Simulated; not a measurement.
A set of 12 reactions (atomization), with CCSD(T)/CBS values in kJ/mol:

| reaction | ΔE |
| --- | --- |
| `O[SiH2]OC=S` → C• + 4 H• + 2 O• + S• + Si• | 3402.8 |
| `BN[SiH](F)F` → B• + 2 F• + 4 H• + N• + Si• | 3552.9 |
| `N=C=C(F)[SeH]` → 2 C• + F• + 2 H• + N• + Se• | 2613.2 |
| `C[S][Mg]`• → C• + 3 H• + Mg (atom) + S• | 1764.8 |
| `[CH3][Ge]([F])([SiH3])[Cl]` → C• + Cl• + F• + Ge• + 6 H• + Si• | 3645.4 |
| `[NH2][ZnH]` → 3 H• + N• + Zn (atom) | 1233.3 |
| `[OH][GaH][CH2][AlH2]` → Al• + C• + Ga• + 6 H• + O• | 3124.5 |
| `[NH2][AlH][SiH3]` → Al• + 6 H• + N• + Si• | 2661.6 |
| `ClC1=CC=C1` → 4 C• + Cl• + 3 H• | 3340.8 |
| `O=[CH][Ga]([OH])[OH]` → C• + Ga• + 3 H• + 3 O• | 3034.7 |
| `F[SiH2][O][GeH3]` → F• + Ge• + 5 H• + O• + Si• | 3022.7 |
| `[OH][In]([Cl])[Br]` → Br• + Cl• + H• + In• + O• | 1421.8 |

Program: an electronic-structure code. Geometries: PBE0-D4/def2-TZVP. ΔE: electronic, gas phase. CBS: MP2 limit from def2 TZ/QZ plus the TZ coupled-cluster correction, frozen cores. This one scheme is used for every species, atoms too. DFT in def2-TZVPP. B3LYP here is the variant with VWN-RPA as its local correlation; programs differ in this. Open shells (•) are unrestricted, without spin–orbit coupling. Spin–orbit coupling would lower the free atoms: a little for Al, B, C, Cl, F, O, S, Si; clearly for Br, Ga, Ge, Se; strongly for In. Elements past krypton have def2 core potentials. For Br, Ga, Ge, In, Mg, Se outer-core shells are correlated without core-valence functions, so the limit isn't a true one: a few kJ/mol of doubt a bond, and 10 to 20 or more in all where bonds break to atoms. Scalar relativity is left out up to krypton. Each species was taken in one conformer, which may not be the lowest.

Q: Give the mean, mean absolute and largest difference (level minus CCSD(T)/CBS, kJ/mol) for: PBE-D4, r2SCAN-D4, PBE0-D4, B3LYP-D4, ωB97X-V, ωB97M-V, PBE, r2SCAN, PBE0, B3LYP, MP2/def2-TZVPP, CCSD(T)/def2-TZVPP, HF/def2-QZVPP, MP2/CBS(def2). (Best estimate.)

A: The calculation gave: 
```csv
level,mean,mean absolute,largest
PBE-D4,41.2,57.2,186.0
r2SCAN-D4,1.8,14.9,36.0
PBE0-D4,-21.1,45.1,-90.0
B3LYP-D4,-21.5,26.7,-71.0
ωB97X-V,2.6,11.0,-19.6
ωB97M-V,-6.3,15.5,-31.8
PBE,25.5,55.4,171.2
r2SCAN,-2.0,15.7,33.1
PBE0,-34.5,52.1,-104.2
B3LYP,-47.1,47.6,-91.7
MP2/def2-TZVPP,-19.8,28.4,-93.3
CCSD(T)/def2-TZVPP,-79.5,79.5,-110.2
HF/def2-QZVPP,-805.1,805.1,-1069.9
MP2/CBS(def2),59.7,62.3,122.7
```

The largest T1 diagnostic in the set is 0.018, for Al• (customary mark 0.045).

CCSD(T)/CBS is a level of theory with its own doubt, and the functionals carry their triple-zeta basis error, so these figures describe this set and don't rank the functionals.

Wall times of runs on species here (5 to 11 atoms): PBE-D4/def2-TZVPP single point (12 runs), 1.3 to 4.5 s each on 2 to 4 threads, plus one NVIDIA H100 GPU for one of the runs; B97M-V/def2-TZVPP single point (10 runs), 1.8 to 10 s each on 2 to 4 threads, plus one NVIDIA H100 GPU for one of the runs; CCSD(T)/def2-QZVPP single point (2 runs), 15 s each on one NVIDIA H100 GPU, with 2 threads; PBE0-D4/def2-TZVP vibrational analysis (10 runs), 24 s to 2.2 min each on 2 to 4 threads, plus one NVIDIA H100 GPU for 2 of the runs. They ran on various AMD EPYC, Arm Neoverse and Intel Xeon processors (where recorded). Some hosts and some GPUs were shared, and the program was a development build.
